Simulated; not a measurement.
Reactions of ClH₅SSi₂, SMILES `[SiH3]S[SiH2]Cl`.

Computed with an electronic-structure code on PBE0-D4/def2-TZVP structures; ΔE is electronic, products minus reactants. CCSD(T)/CBS is the MP2 limit (def2-TZVPP, def2-QZVPP) plus CCSD(T) − MP2 in def2-TZVPP, frozen cores. This one scheme is used for every species, atoms too. DFT in def2-TZVPP. Open shells (•) are unrestricted, without spin–orbit coupling. Spin–orbit coupling would lower the free atoms: a little for Cl, S, Si. Each species was taken in one conformer, which may not be the lowest.

```csv
reaction,CCSD(T)/CBS(def2) (kJ/mol)
`[SiH3]S[SiH2]Cl` → Cl• + 5 H• + S• + 2 Si•,2722
`[SiH3]S[SiH2]Cl` + `ClB1CC1Cl` → `Cl[SiH2]S[SiH2]Cl` + `ClB1CC1`,-168
`[SiH3]S[SiH2]Cl` + `NCN` → `NCN[SiH3]` + `S[SiH2]Cl`,19
`[SiH3]S[SiH2]Cl` + `BO` → `BO[SiH2]S[SiH3]` + HCl,8
`[SiH3]S[SiH2]Cl` + `FCO[SiH2]F` → `FCO[SiH3]` + `F[SiH2]S[SiH2]Cl`,16
`[SiH3]S[SiH2]Cl` + `CS[SiH]1CC1` → `Cl[SiH2][SiH]1CC1` + `CSS[SiH3]`,142
`[SiH3]S[SiH2]Cl` → `[SiH3]S` + `[SiH]Cl`,?
`[SiH3]S[SiH2]Cl` + `CB(O)S` → `C[SiH2]S[SiH2]Cl` + `OBS`,?
`[SiH3]S[SiH2]Cl` + `CCSS` → `CCS[SiH2]Cl` + `[SiH3]SS`,?
`[SiH3]S[SiH2]Cl` + `CS[SiH](O)O` → `O[SiH](O)S[SiH2]Cl` + `CS[SiH3]`,1
```

(1) Fill in the missing values. (An estimate is asked.)

Largest T1 diagnostic: 0.014, for `BO`.

Answers

(1) The program gave: `[SiH3]S[SiH2]Cl` → `[SiH3]S` + `[SiH]Cl`: +265.6 kJ/mol; `[SiH3]S[SiH2]Cl` + `CB(O)S` → `C[SiH2]S[SiH2]Cl` + `OBS`: +4.1 kJ/mol; `[SiH3]S[SiH2]Cl` + `CCSS` → `CCS[SiH2]Cl` + `[SiH3]SS`: +21.9 kJ/mol.

Wall-clock times of runs on species here (2 to 13 atoms): PBE0-D4/def2-TZVPP single point (27 runs), 0.2 to 15 s each on 2 to 4 threads; PBE0-D4/def2-TZVP vibrational analysis (18 runs), 1.5 s to 3.4 min each on 2 to 4 threads, plus one NVIDIA H100 GPU for one of the runs. They ran on various AMD EPYC, Arm Neoverse and Intel Xeon processors (where recorded). Some hosts and some GPUs were shared with other jobs. The program was a development build.
